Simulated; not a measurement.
Problem. Isoelectronic series with 48 electrons, all held in the configuration [Kr] 4d10 5s2, which need not be the ground one along the series. Calculated with a radial shooting solver on a logarithmic mesh with Libxc functionals: scalar-relativistic Kohn-Sham, PBEsol, spin-polarised, spherical densities, point nucleus. Total energies (hartree) and mean radii <r> (bohr):

ion,E (hartree),5s,4d,4p
Cd,-5592.05086,2.879,1.291,0.9602
Ba8+,-8117.0280,1.463,0.7861,0.7113
Gd16+,-11183.7893,1.053,0.5881,0.5613
Hf24+,-14822.2661,0.8294,0.4735,0.4628
Hg32+,-19073.8223,0.6832,0.3971,0.3930
Ra40+,-23994.5909,0.5784,0.3421,0.3406
Cm48+,-29662.7836,0.4985,0.3004,0.2998
Rf56+,-36193.0469,0.4346,0.2676,0.2670

Estimate the row of Cn64+.

Solution. E (hartree) -43767.7459; 5s 0.3813; 4d 0.2410; 4p 0.2400.

Time and hardware: 9 timed runs behind this needed 0.28 to 5.8 s of wall time each (median 0.31 s), on one thread of Arm Neoverse N1. The hosts were shared, so the times are rough.
